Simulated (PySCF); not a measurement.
Highest occupied level (eV) of eight compounds of closed-shell metals: PBE beside B3LYP, computed with PySCF for isolated molecules in the bases named; differences from unrounded values. The eight are the first of their class met in an unordered collection, after screening for sound electronic states; none was chosen by its value. Each molecule has one DFT geometry for both levels.

| molecule | basis | B3LYP | PBE | difference |
|---|---|---|---|---|
| AlAs2H5, SMILES [AsH2][AlH][AsH2] | def2-TZVPD | -6.70 | -5.95 | 0.74 |
| CH₄FGaO, SMILES [CH3][Ga]([OH])[F] | def2-TZVP | -8.78 | -7.36 | 1.42 |
| Be(SMe)(OSiH3) (CH6BeOSSi), SMILES C[S][Be][O][SiH3] | def2-TZVP | -6.67 | (withheld) | (withheld) |
| CH4ClGaO, SMILES C[O][GaH][Cl] | def2-TZVP | -7.94 | (withheld) | (withheld) |
| Br₂GaH₂N, SMILES [NH2][Ga]([Br])[Br] | def2-TZVP | -7.71 | -6.58 | 1.13 |
| CH5AlClNO, SMILES [NH2][Al]([O]C)[Cl] | def2-TZVP | -7.34 | -6.16 | 1.19 |
| Ga(H)(F)2(AsH3) (AsF2GaH4), SMILES [AsH3].[F][GaH][F] (of its parts, which are bonded in the computed structure), neutral, multiplicity 1 | def2-TZVP | -8.63 | (withheld) | (withheld) |
| Al(OH)3(PH3) (AlH₆O₃P), SMILES P.[OH][Al]([OH])[OH] (of its parts, which are bonded in the computed structure), neutral, multiplicity 1 | def2-TZVP | -7.69 | -6.39 | 1.30 |

Question: Some entries are withheld; supply them. (The exact figures need the calculation; the answer reports its results.)

Answer: 
- CH4ClGaO, SMILES C[O][GaH][Cl], PBE: -6.70
- CH4ClGaO, SMILES C[O][GaH][Cl], difference: 1.25
- Be(SMe)(OSiH3) (CH6BeOSSi), SMILES C[S][Be][O][SiH3], PBE: -5.74
- Be(SMe)(OSiH3) (CH6BeOSSi), SMILES C[S][Be][O][SiH3], difference: 0.94
- Ga(H)(F)2(AsH3) (AsF2GaH4), SMILES [AsH3].[F][GaH][F] (of its parts, which are bonded in the computed structure), neutral, multiplicity 1, PBE: -7.45
- Ga(H)(F)2(AsH3) (AsF2GaH4), SMILES [AsH3].[F][GaH][F] (of its parts, which are bonded in the computed structure), neutral, multiplicity 1, difference: 1.18

PBE lies below B3LYP in 0 and above it in 8 of the eight; the mean signed difference is 1.14 and the largest 1.42 eV.
